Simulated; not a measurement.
An input meant for N-butylpyridinium iodide (C₉H₁₄IN) (charge 0, triplet; atoms displaced at random, 0.08 Å in each coordinate).

```yaml
crystal:
  periodic: [false, false, false]
  atoms:
    - {symbol: C, position_ang: [-3.809745, 0.234625, 0.943331]}
    - {symbol: C, position_ang: [-2.688044, -0.274646, -0.145745]}
    - {symbol: C, position_ang: [-1.306490, -0.132059, 0.172584]}
    - {symbol: C, position_ang: [-0.380435, -0.790187, -0.741485]}
    - {symbol: N, position_ang: [1.077093, -0.404230, -0.590594]}
    - {symbol: C, position_ang: [1.806083, 0.463420, -1.227550]}
    - {symbol: C, position_ang: [3.124497, 0.674279, -1.041276]}
    - {symbol: C, position_ang: [3.730593, 0.217846, 0.149401]}
    - {symbol: C, position_ang: [2.935939, -0.661794, 0.890264]}
    - {symbol: C, position_ang: [1.640652, -0.806170, 0.874792]}
    - {symbol: H, position_ang: [-3.587961, -0.106594, 1.926254]}
    - {symbol: H, position_ang: [-4.597553, 0.309990, 0.551858]}
    - {symbol: H, position_ang: [-3.393170, 1.407180, 1.267710]}
    - {symbol: H, position_ang: [-3.027963, -1.338905, -0.366859]}
    - {symbol: H, position_ang: [-2.829197, 0.284385, -0.945920]}
    - {symbol: H, position_ang: [-1.208921, -0.692063, 1.250924]}
    - {symbol: H, position_ang: [-1.072456, 1.013737, 0.474326]}
    - {symbol: H, position_ang: [-0.295420, -1.757116, -0.915357]}
    - {symbol: H, position_ang: [-0.604804, -0.346273, -1.609756]}
    - {symbol: H, position_ang: [1.205364, 0.643342, -2.305852]}
    - {symbol: H, position_ang: [3.728024, 1.397880, -1.586969]}
    - {symbol: H, position_ang: [4.562904, 0.218562, 0.375826]}
    - {symbol: H, position_ang: [3.415197, -0.983655, 1.909098]}
    - {symbol: H, position_ang: [0.950360, -1.508510, 1.256646]}
    - {symbol: I, position_ang: [0.789285, 3.103323, -0.649453]}
basis:
  gaussian: {orbitals: def2-mTZVPP}
magnetization: {spin_polarized: true, initial_magnetization: 2}
hamiltonian: {xc: {name: HF}}
correlation: {method: mp2, frozen_orbitals: {C: 0}}
```

```sh
$ dft run in.yaml --threads 4 --pin off --events-out ev --progress --plain --max-ram 6963MiB
```

Output, abridged:

```
Functional definition: HF
Error: "frozen_orbitals" has no count for N
```

In this input frozen orbitals are typed for one element alone, and the program wants a count for each (the count typed has to fit that element's core, too). The program refused the input.

Time and hardware: the run behind this (25 atoms in its input) lasted 0.05 s of wall time on 4 threads of Arm Neoverse V2. The host was shared with other jobs. The program was a development build.
